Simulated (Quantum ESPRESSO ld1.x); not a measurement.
Question: Coherent X-ray form factor from a spherical all-electron density. Method: Dirac Kohn-Sham, PBEsol, spin-unpolarised, spherical densities, point nucleus; computed with ld1.x of Quantum ESPRESSO 7.5.

sin(theta)/lambda (1/angstrom),f0 (electrons)
0.05,61.922
0.1,61.691
0.15,61.308
0.2,60.778
0.25,60.107
0.3,59.304
0.4,57.336
0.5,54.960
0.6,52.271
0.8,46.349
1,40.297
1.25,33.354
1.5,27.605
2,19.904

The species is in the configuration that NIST lists as its ground one. Which atom or ion scatters so?

Answer: The fermium ion Fm38+, [Kr] 4d10 4f14 5s2. Extrapolating in s^2 from the first two rows gives f0(0) = 62.0, near the electron count 62; among species with that count, the fall with angle is slower the higher Z, and the table is that of Z = 100; from so few rows the species is fixed only to a neighbour or two.

The run behind this took 0.67 s of wall time on one thread (processor not recorded).
